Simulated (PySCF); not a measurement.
Electron correlation in Fr⁴¹⁺ (francium, charge +41)

Starting occupation: [Kr] 4d10. Calculation: PySCF 2.14, in an even-tempered Gaussian basis (16 s from 5 bohr⁻², ratio 2.8; 14 p from 6.5 bohr⁻², ratio 2.8; 9 d from 6.5 bohr⁻², ratio 2.8; 3 f from 30 bohr⁻², ratio 3); X2C-1e with screened-nucleus spin-orbit coupling, Gaussian nucleus. Frozen: [Ar] 3d10; 18 electrons correlated; the 90 highest virtual spinors left out.

MP2 pair energies summed by pair of shells (mhartree):

```tsv
pair	energy	share (%)
4d3/2-4d5/2	-107.25	28.1
4d5/2-4d5/2	-76.03	19.9
4d3/2-4d3/2	-35.95	9.4
4d5/2-4p3/2	-32.65	8.5
4d3/2-4p3/2	-22.65	5.9
4d5/2-4s1/2	-18.45	4.8
4d5/2-4p1/2	-17.46	4.6
4p1/2-4p3/2	-14.57	3.8
4p3/2-4p3/2	-13.70	3.6
4d3/2-4s1/2	-12.44	3.3
4d3/2-4p1/2	-10.96	2.9
4p3/2-4s1/2	-8.46	2.2
4p1/2-4s1/2	-4.47	1.2
4p1/2-4p1/2	-4.20	1.1
4s1/2-4s1/2	-2.92	0.8
```

Total MP2 correlation energy: -382.18 mhartree.

At this charge the one-electron X2C treatment keeps the bare 1/r₁₂, with no two-electron picture change or Breit term. The effect here is smaller than on the frozen 1s shell.
